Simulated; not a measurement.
Results at the PBE0-D4/def2-TZVP geometry: size of the dipole moment (B3LYP/def2-TZVPP) 3.77 D; HOMO energy (PBE/def2-TZVPP) -6.15 eV; HOMO–LUMO gap (ωB97M-V/def2-TZVPP) 10.93 eV.

Each molecule was computed in one conformer, which needn't be the lowest.

Problem. Which molecule gave them?
A. `[CH3][SnH2][O]C=N`
B. `CN[SiH2]C=O`
C. `CO[C](=N)[SnH3]`
D. `Cl[SiH2]B1CN1`

Solution. A. The others give `CN[SiH2]C=O`: 1.63, -5.10, 9.75; `Cl[SiH2]B1CN1`: 2.70, -6.67, 10.93; `CO[C](=N)[SnH3]`: 2.37, -6.22, 11.59.

B3LYP here is the variant with VWN-RPA as its local correlation; programs differ in this.

Wall-clock time of a run on species here: PBE0-D4/def2-TZVP vibrational analysis, 2.3 min. It ran on 4 threads (processor not recorded). Development build of the program.
